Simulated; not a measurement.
Values are calculated unless marked as measured or tabulated.
Ionisation ladder of ruthenium, from Ru to Ru21+. Each ion is in the ground configuration listed by NIST, and IE = E(next ion) - E(this ion). Code: a radial shooting solver on a logarithmic mesh with Libxc functionals. Model: scalar-relativistic Kohn-Sham, LDA (Slater exchange, VWN5 correlation), spin-polarised, spherical densities, finite nucleus; open shells are filled with parallel spins first (spin-orbit coupling, left out, can overturn this in heavy ions); Fermi nuclear charge, rms radius 4.4809 fm.

species      configuration  E (hartree)  IE, Delta-SCF (eV)  -e(HOMO) (eV)     HOMO  <r> HOMO (bohr)  IE, NIST (eV)       kind  error (eV)
Ru            [Kr] 4d7 5s1  -4526.28605               8.041          4.181  4d down             1.73          7.361       exp.      +0.680
Ru+               [Kr] 4d7  -4525.99055              17.132         11.771  4d down             1.67           16.8  semi-emp.      +0.372
Ru2+              [Kr] 4d6  -4525.36096              28.905         22.776  4d down             1.55         28.470  semi-emp.      +0.435
Ru3+              [Kr] 4d5  -4524.29870              46.081         38.962    4d up             1.43             45     theory      +1.081
Ru4+              [Kr] 4d4  -4522.60526              61.041         53.394    4d up             1.37             59     theory      +2.041
Ru5+              [Kr] 4d3  -4520.36205              76.968         68.862    4d up             1.31             76     theory      +0.968
Ru6+              [Kr] 4d2  -4517.53351              93.749         85.236    4d up             1.26             93     theory      +0.749
Ru7+              [Kr] 4d1  -4514.08831              111.28         102.41    4d up             1.22            110     theory        +1.3
Ru8+                  [Kr]  -4509.99878              179.66         169.35       4p             1.03         178.41  semi-emp.        +1.3
Ru9+     [Ar] 3d10 4s2 4p5  -4503.39633              200.59         190.13  4p down             1.01            198     theory        +2.6
Ru10+    [Ar] 3d10 4s2 4p4  -4496.02469              221.69         211.19  4p down            0.995            220     theory        +1.8
Ru11+    [Ar] 3d10 4s2 4p3  -4487.87757              248.86         237.68    4p up            0.976            245     theory        +3.9
Ru12+    [Ar] 3d10 4s2 4p2  -4478.73206              271.51         260.22    4p up            0.960            271     theory        +0.5
Ru13+    [Ar] 3d10 4s2 4p1  -4468.75427              294.22         282.95    4p up            0.945          295.9  semi-emp.        -1.7
Ru14+        [Ar] 3d10 4s2  -4457.94182              352.72         341.34       4s            0.892            348     theory        +4.7
Ru15+        [Ar] 3d10 4s1  -4444.97953              379.18         367.75    4s up            0.880          376.3       exp.        +2.9
Ru16+            [Ar] 3d10  -4431.04508              671.98         644.38       3d            0.373            670     theory        +2.0
Ru17+             [Ar] 3d9  -4406.35012              728.48         700.17  3d down            0.367            723     theory        +5.5
Ru18+             [Ar] 3d8  -4379.57888              786.38         757.39  3d down            0.361            784     theory        +2.4
Ru19+             [Ar] 3d7  -4350.68012              845.58         815.96  3d down            0.355            845     theory        +0.6
Ru20+             [Ar] 3d6  -4319.60578              905.97         875.79  3d down            0.349            905     theory        +1.0
Ru21+             [Ar] 3d5  -4286.31205              985.09         953.30    3d up            0.341            981     theory        +4.1

Reference values: NIST Atomic Spectra Database (exp. = measured, semi-emp. = semi-empirical, theory = theoretical value adopted there). Errors are taken from the NIST values before rounding. The ionisation energy per charge of the ion left behind rises most, in proportion, at Ru16+ ([Ar] 3d10), from 23.698 to 39.528 eV. Against the entries that are not theoretical the mean signed error is +2.3 % and the largest +9.2 %. Open shells are spherical and high-spin; term and fine-structure splittings are not resolved.

Timing: 23 timed runs behind this took 0.12 to 3.8 s of wall time each (median 0.16 s), on one thread (processor not recorded).
